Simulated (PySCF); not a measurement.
Lowest singlet excitation (eV) of eight silicon and germanium compounds: TDDFT-PBE beside TDDFT-M06-2X, computed with PySCF for isolated molecules in the bases named; differences from unrounded values. The eight are the first of their class met in an unordered collection, after screening for sound electronic states; none was chosen by its value. Each molecule has one DFT geometry for both levels.

```csv
molecule,basis,TDDFT-M06-2X,TDDFT-PBE,difference
"C3H7ClSi, SMILES C[SiH2]/C=C/Cl",def2-SVPD,6.42,5.76,-0.66
"Ge(H)2(Br)(Me) (CH₅BrGe), SMILES [CH3][GeH2][Br]",def2-SVPD,6.53,5.72,-0.82
"C₂H₅FN₂Si, SMILES N[Si@@H]1C=N[C@@H]1F",def2-SVPD,3.85,3.75,-0.10
"C4H7ClSi, SMILES C1C(Cl)=C[C@H]1[SiH3]",def2-SVPD,6.34,5.66,-0.68
"CH3F3OSi, SMILES [Si](O)(CF)(F)F",def2-SVPD,8.07,7.16,-0.90
"Si(H)(Et)(OH)2 (C2H8O2Si), SMILES O[SiH](CC)O",def2-SVPD,7.55,6.36,-1.19
"C₄H₁₀Si, SMILES C/C=C/C[SiH3]",def2-SVPD,6.49,5.63,-0.87
"C2H6ClFSi, SMILES CC[Si@@H](F)Cl",def2-SVPD,7.98,7.04,-0.94
```

TDDFT-PBE lies below TDDFT-M06-2X in 8 and above it in 0 of the eight; the mean signed difference is -0.77 and the largest -1.19 eV.
